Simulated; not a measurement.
F4+, 5 electrons, occupied as [He] 2p1 3p2 (not the ground configuration).

Method: non-relativistic Kohn-Sham, PBE, spin-polarised, spherical densities, point nucleus; open shells are filled with parallel spins first; computed with a radial shooting solver on a logarithmic mesh with Libxc functionals.

Energy parts (eV):
total: -2334.748
kinetic: 2332.683
electron-nucleus: -5019.185
Hartree: 537.737
exchange-correlation: -185.983

Orbitals (lengths in bohr, moments of r in powers of bohr; r(max) is where P^2 peaks; r(90%) holds 90 % of the orbital's charge):
orbital,occ.,eigenvalue (eV),r(max),r(90%),<1/r>,<r>
1s up,1,-817.7358,0.1144,0.314,8.641,0.1757
1s down,1,-814.9541,0.1142,0.313,8.664,0.1751
2p up,1,-126.1182,0.5544,1.15,1.794,0.7080
3p up,2,-44.9970,1.847,2.90,0.6977,1.973

The highest occupied level is 3p up at -44.997 eV. Virial ratio -V/T = 2.00089. The density falls to 0.001 e/bohr^3 at r = 3.43 bohr. The electron density at the nucleus is 430.1 e/bohr^3.

Cost: the calculation behind this took 0.04 s of wall time on one thread (processor not recorded).
